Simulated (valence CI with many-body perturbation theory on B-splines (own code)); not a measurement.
## Forbidden lines of Rg⁶⁺

Calculated by valence CI with perturbative core correlation (CI+MBPT): five valence electrons over a frozen Dirac-Fock core [Rn] 5f14, a basis of 7 s, 7 p, 8 d, 6 f, 4 g, 1 h functions for each j, with the one-electron correlation potential Σ1, the two-electron term Σ2, the three-electron term Σ3, Breit, model QED; selected CI, second order for the rest, scaled by the run's own slope (own B-spline code, finite nucleus).

No measured spectrum was set against this ion. As an estimate, terms of the open shell hold to 2 to 4 % of their energy, and close levels can change places; different configurations can be misplaced against each other by 1,000 to 8,000 cm⁻¹. Core correlation moves these levels by up to 13000 cm⁻¹, and in measured spectra 5 to 20 % of such shifts remained as error; rates that hang on mixing are uncertain with them. Among the levels kept, up to 900 cm⁻¹ of a level comes from second order outside the variational space, and about a tenth of that is noise between levels of different J, which matters for small intervals. Only levels of the ground parity were solved; by the run's estimate the other parity begins above the list, which can be wrong where configurations are misplaced. The start configuration was taken from a lighter ion of the sequence.

Lines 51 to 100 of 120 in falling wavelength, among levels below 13.572 eV, chosen from the decays that carry over 1 % of a level's rate. Wavelengths and rates use the calculated energies, so an error of 2000 cm⁻¹ moves a line at 3893 Å by 7.8 % and its rate by three times that or more. Electric multipoles are in the length gauge, E1 and E2 with the static RPA response of the core. S is in atomic units (e²a₀⁴ for E2 and M2, e²a₀⁶ for E3), for M1 in squared Bohr magnetons. Weak lines are less certain than strong ones. Lines between different terms over intervals too small for the method are left out, as are lines whose strength nearly cancels.

Levels are named by their leading jj configuration (3d3/2^4 stands for four electrons in 3d with j = 3/2), which in mixed levels can hold well under half, so a name can repeat and another be missing. Letters in brackets count levels of one name in rising energy.

```
λ vac (Å)                         Upper                        Lower  Type   A (s⁻¹)  S (a.u.)
     3893   (6d3/2^2 6d5/2^3) J=7/2 [b]  (6d3/2^3 6d5/2^2) J=7/2 [b]    M1  1.36e+01  2.38e-01
     3827   (6d3/2^2 6d5/2^3) J=5/2 [b]  (6d3/2^3 6d5/2^2) J=5/2 [b]    M1  1.99e+02  2.48e+00
     3813   (6d3/2^2 6d5/2^3) J=3/2 [a]      (6d3/2^3 6d5/2^2) J=1/2    M1  1.10e+02  9.05e-01
     3708   (6d3/2^2 6d5/2^3) J=5/2 [c]  (6d3/2^3 6d5/2^2) J=7/2 [b]    M1  1.36e+02  1.54e+00
     3648   (6d3/2^2 6d5/2^3) J=9/2 [b]  (6d3/2^3 6d5/2^2) J=7/2 [b]    M1  4.90e+01  8.83e-01
     3581   (6d3/2^2 6d5/2^3) J=1/2 [a]  (6d3/2^3 6d5/2^2) J=3/2 [a]    M1  2.17e+02  7.40e-01
     3552   (6d3/2^2 6d5/2^3) J=9/2 [a]  (6d3/2^3 6d5/2^2) J=7/2 [a]    M1  1.38e+02  2.29e+00
     3415   (6d3/2^2 6d5/2^3) J=3/2 [a]  (6d3/2^3 6d5/2^2) J=3/2 [a]    M1  2.89e+02  1.71e+00
     3400  (6d3/2^3 6d5/2 7s) J=3/2 [a]  (6d3/2^3 6d5/2^2) J=5/2 [b]    M1  4.81e+01  2.80e-01
     3326   (6d3/2^2 6d5/2^3) J=5/2 [a]  (6d3/2^3 6d5/2^2) J=5/2 [a]    M1  7.90e+02  6.47e+00
     3264   (6d3/2^3 6d5/2^2) J=7/2 [a]        (6d3/2^4 6d5/2) J=5/2    M1  1.78e+02  1.83e+00
     3262   (6d3/2^3 6d5/2^2) J=3/2 [b]  (6d3/2^3 6d5/2^2) J=5/2 [a]    M1  1.66e+01  8.56e-02
     3260      (6d3/2^2 6d5/2^3) J=13/2     (6d3/2^3 6d5/2^2) J=11/2    M1  6.93e+01  1.25e+00
     3247   (6d3/2^3 6d5/2^2) J=3/2 [a]        (6d3/2^4 6d5/2) J=5/2    M1  4.89e+02  2.48e+00
     3206   (6d3/2^2 6d5/2^3) J=3/2 [b]  (6d3/2^3 6d5/2^2) J=7/2 [b]    E2  3.35e+00  4.05e+00
     3160   (6d3/2^2 6d5/2^3) J=5/2 [b]  (6d3/2^3 6d5/2^2) J=3/2 [a]    M1  7.07e+01  4.96e-01
     3143   (6d3/2^2 6d5/2^3) J=5/2 [b]  (6d3/2^3 6d5/2^2) J=7/2 [a]    M1  1.37e+02  9.49e-01
     3137  (6d3/2^3 6d5/2 7s) J=3/2 [a]      (6d3/2^3 6d5/2^2) J=1/2    M1  5.86e+01  2.68e-01
     3134  (6d3/2^3 6d5/2 7s) J=5/2 [a]  (6d3/2^3 6d5/2^2) J=7/2 [b]    M1  1.43e+01  9.79e-02
     3115   (6d3/2^2 6d5/2^3) J=7/2 [b]      (6d3/2^3 6d5/2^2) J=9/2    M1  1.31e+02  1.17e+00
     3051   (6d3/2^2 6d5/2^3) J=7/2 [c]  (6d3/2^3 6d5/2^2) J=7/2 [b]    M1  1.78e+02  1.50e+00
     3006   (6d3/2^2 6d5/2^3) J=5/2 [c]  (6d3/2^3 6d5/2^2) J=5/2 [b]    M1  2.93e+01  1.77e-01
     2956   (6d3/2^2 6d5/2^3) J=9/2 [b]      (6d3/2^3 6d5/2^2) J=9/2    M1  4.06e+02  3.89e+00
     2953       (6d3/2^3 6d5/2^2) J=1/2        (6d3/2^4 6d5/2) J=5/2    E2  3.65e+00  1.46e+00
     2862  (6d3/2^3 6d5/2 7s) J=3/2 [a]  (6d3/2^3 6d5/2^2) J=3/2 [a]    M1  1.31e+02  4.57e-01
     2780   (6d3/2^2 6d5/2^3) J=7/2 [a]  (6d3/2^3 6d5/2^2) J=5/2 [a]    M1  9.40e+01  5.99e-01
     2762   (6d3/2^2 6d5/2^3) J=9/2 [b]     (6d3/2^3 6d5/2^2) J=11/2    M1  1.15e+02  8.97e-01
     2762       (6d3/2^3 6d5/2^2) J=9/2        (6d3/2^4 6d5/2) J=5/2    E2  6.51e-01  9.34e-01
     2753   (6d3/2^3 6d5/2^2) J=5/2 [b]        (6d3/2^4 6d5/2) J=5/2    E2  3.51e+00  2.97e+00
     2753   (6d3/2^3 6d5/2^2) J=5/2 [b]        (6d3/2^4 6d5/2) J=5/2    M1  1.35e+00  6.28e-03
     2667   (6d3/2^2 6d5/2^3) J=3/2 [b]  (6d3/2^3 6d5/2^2) J=5/2 [b]    M1  4.36e+01  1.23e-01
     2654   (6d3/2^2 6d5/2^3) J=7/2 [b]  (6d3/2^3 6d5/2^2) J=7/2 [a]    M1  3.74e+00  2.07e-02
     2578   (6d3/2^2 6d5/2^3) J=5/2 [c]  (6d3/2^3 6d5/2^2) J=3/2 [a]    M1  4.42e+01  1.68e-01
     2567   (6d3/2^2 6d5/2^3) J=5/2 [c]  (6d3/2^3 6d5/2^2) J=7/2 [a]    M1  2.06e+02  7.75e-01
     2559   (6d3/2^2 6d5/2^3) J=7/2 [c]  (6d3/2^3 6d5/2^2) J=5/2 [b]    M1  7.77e+01  3.86e-01
     2552   (6d3/2^2 6d5/2^3) J=7/2 [c]      (6d3/2^3 6d5/2^2) J=9/2    M1  7.25e+01  3.57e-01
     2538   (6d3/2^2 6d5/2^3) J=1/2 [b]      (6d3/2^3 6d5/2^2) J=1/2    M1  2.45e+02  2.97e-01
     2538   (6d3/2^2 6d5/2^3) J=9/2 [b]  (6d3/2^3 6d5/2^2) J=7/2 [a]    M1  1.57e+02  9.52e-01
     2503   (6d3/2^2 6d5/2^3) J=3/2 [b]      (6d3/2^3 6d5/2^2) J=1/2    M1  4.65e+01  1.08e-01
     2484   (6d3/2^2 6d5/2^3) J=3/2 [a]  (6d3/2^3 6d5/2^2) J=5/2 [a]    M1  2.14e+02  4.86e-01
     2355   (6d3/2^2 6d5/2^3) J=1/2 [b]  (6d3/2^3 6d5/2^2) J=3/2 [a]    M1  4.49e+02  4.35e-01
     2346   (6d3/2^3 6d5/2^2) J=7/2 [b]        (6d3/2^4 6d5/2) J=5/2    M1  1.16e+01  4.44e-02
     2325   (6d3/2^2 6d5/2^3) J=3/2 [b]  (6d3/2^3 6d5/2^2) J=3/2 [a]    M1  1.28e+02  2.38e-01
     2287  (6d3/2^3 6d5/2 7s) J=5/2 [a]  (6d3/2^3 6d5/2^2) J=3/2 [a]    M1  5.77e+01  1.53e-01
     2278  (6d3/2^3 6d5/2 7s) J=5/2 [a]  (6d3/2^3 6d5/2^2) J=7/2 [a]    M1  7.60e+01  2.00e-01
     2278  (6d3/2^3 6d5/2 7s) J=5/2 [a]  (6d3/2^3 6d5/2^2) J=7/2 [a]    E2  1.04e+01  3.43e+00
     2178  (6d3/2^3 6d5/2 7s) J=3/2 [a]  (6d3/2^3 6d5/2^2) J=5/2 [a]    M1  1.21e+02  1.85e-01
     2178  (6d3/2^3 6d5/2 7s) J=3/2 [a]  (6d3/2^3 6d5/2^2) J=5/2 [a]    E2  2.51e+01  4.40e+00
     2062   (6d3/2^2 6d5/2^3) J=7/2 [b]  (6d3/2^3 6d5/2^2) J=5/2 [a]    M1  2.70e+00  7.01e-03
     2043            (6d3/2^4 7s) J=1/2        (6d3/2^4 6d5/2) J=5/2    E2  7.20e+01  4.58e+00
```

Time and hardware: the run behind this took 11 min of wall time on one thread of Intel Xeon at 2.3 GHz. The host was shared with other jobs.
